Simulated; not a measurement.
Coupled-cluster diagnostics for trans-NiH2(NCMe)2 (C₄H₈N₂Ni).

Geometry of the singlet (PBE0-D4/def2-SVP):

Cartesian coordinates in Å:
```
C -1.449 1.601 -2.001
C -2.160 2.388 -2.985
C 1.449 -1.600 2.001
C 2.162 -2.388 2.984
N -0.881 0.973 -1.214
N 0.879 -0.973 1.215
Ni -0.001 0.000 0.001
H 1.327 0.507 -0.556
H -2.457 3.353 -2.547
H -3.068 1.862 -3.316
H -1.522 2.583 -3.860
H -1.329 -0.507 0.557
H 2.322 -3.407 2.601
H 1.584 -2.453 3.918
H 3.142 -1.938 3.202
```

Correlated methods freeze 11 core orbitals; core or outer-core shells of Ni are correlated, in sets that lack core-valence functions. No other spin state of charge 0 was run. Another isomer (singlet) lies 0.35 eV lower at PBE0-D4/def2-TZVP; other spin states weren't run for this one.

(1) Estimate the CCSD(T) correlation energy, the shares of MP2 and (T), T1 and the reference's ⟨S²⟩ for: charge 0, singlet, own geometry in def2-SVP; and the rough time on 4 threads of Arm Neoverse V1 on a shared host.

## Answers

(1) 
| state | basis | correlation (eV) | MP2 share (%) | (T) share (%) | T1 | ⟨S²⟩ (pure) | wall time | remarks |
| --- | --- | --- | --- | --- | --- | --- | --- | --- |
| charge 0, singlet, own geometry | def2-SVP | -38.295 | 92.8 | 4.1 | 0.037 | 0.00 (0.00) | 99 s | restricted SCF unstable |
Customary marks for T1 are 0.02 (closed shells), 0.045 (open shells) and about 0.05 (3d metals). T1 exceeds 0.02 in 1 of 1 rows and 0.045 in 0; the higher it lies, the less the single-reference result can be trusted.
